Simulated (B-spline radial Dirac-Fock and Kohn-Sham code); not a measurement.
# How core holes in Po³⁺ decay

System: the Po³⁺ ion, configuration 1s2 2s2 2p6 3s2 3p6 3d10 4s2 4p6 4d10 4f14 5s2 5p6 5d10 6s2 6p1.

The run's input, task.json:

```json
{"items": [{
  "Z": 84,
  "q": 3,
  "cfg": [[1, 0, 2], [2, 0, 2], [2, 1, 6], [3, 0, 2], [3, 1, 6], [3, 2, 10], [4, 0, 2], [4, 1, 6], [4, 2, 10], [4, 3, 14], [5, 0, 2], [5, 1, 6], [5, 2, 10], [6, 0, 2], [6, 1, 1]],
  "A": 209,
  "rrms": 5.5628,
  "do": ["binding", "quiet", "decay"],
  "holes": ["K", "L1", "L2", "L3", "M1", "M2", "M3", "M4", "M5", "N1", "N2", "N3", "N4", "N5", "N6", "N7"]
}]}
```

Run with: `python xray_run.py task.json out`

Method: one-electron (LDA, Dirac) transition rates at Dirac-Fock energies. Computed with an atomic code on a B-spline grid.

Partial widths are in eV. Coster-Kronig decay leaves a hole in the same principal shell; its rates are the weakest part of the model, often 1.5 to 2.5 times too large and more for N holes. Holes without an open Auger channel, or with an unreliable SCF state, are not listed.

| hole | radiative | Auger | Coster-Kronig | total | fluorescence yield | lifetime (fs) |
| --- | --- | --- | --- | --- | --- | --- |
| 1s | 62.7 | 1.80 | 0 | 64.5 | 0.972 | 0.0102 |
| 2s | 1.54 | 2.10 | 11.1 | 14.8 | 0.104 | 0.0446 |
| 2p1/2 | 2.67 | 3.00 | 0.787 | 6.46 | 0.414 | 0.102 |
| 2p3/2 | 2.32 | 4.13 | 0 | 6.44 | 0.360 | 0.102 |
| 3s | 0.0637 | 1.38 | 17.5 | 18.9 | 0.00337 | 0.0348 |
| 3p1/2 | 0.0715 | 1.48 | 11.7 | 13.3 | 0.00539 | 0.0496 |
| 3p3/2 | 0.0775 | 1.93 | 8.91 | 10.9 | 0.00709 | 0.0603 |
| 3d3/2 | 0.0967 | 2.63 | 0.167 | 2.90 | 0.0334 | 0.227 |
| 3d5/2 | 0.0906 | 2.78 | 0 | 2.87 | 0.0315 | 0.229 |
| 4s | 0.00278 | 0.277 | 12.9 | 13.2 | 0.000211 | 0.0498 |
| 4p1/2 | 0.00411 | 0.284 | 12.7 | 13.0 | 0.000318 | 0.0508 |
| 4p3/2 | 0.00281 | 0.314 | 8.36 | 8.67 | 0.000324 | 0.0759 |
| 4d3/2 | 0.00245 | 0.435 | 6.64 | 7.07 | 0.000346 | 0.0930 |
| 4d5/2 | 0.00202 | 0.494 | 6.00 | 6.49 | 0.000312 | 0.101 |
| 4f5/2 | 3.38e-05 | 0.113 | 0 | 0.113 | 0.000298 | 5.80 |
| 4f7/2 | 3.10e-05 | 0.109 | 0 | 0.109 | 0.000286 | 6.06 |
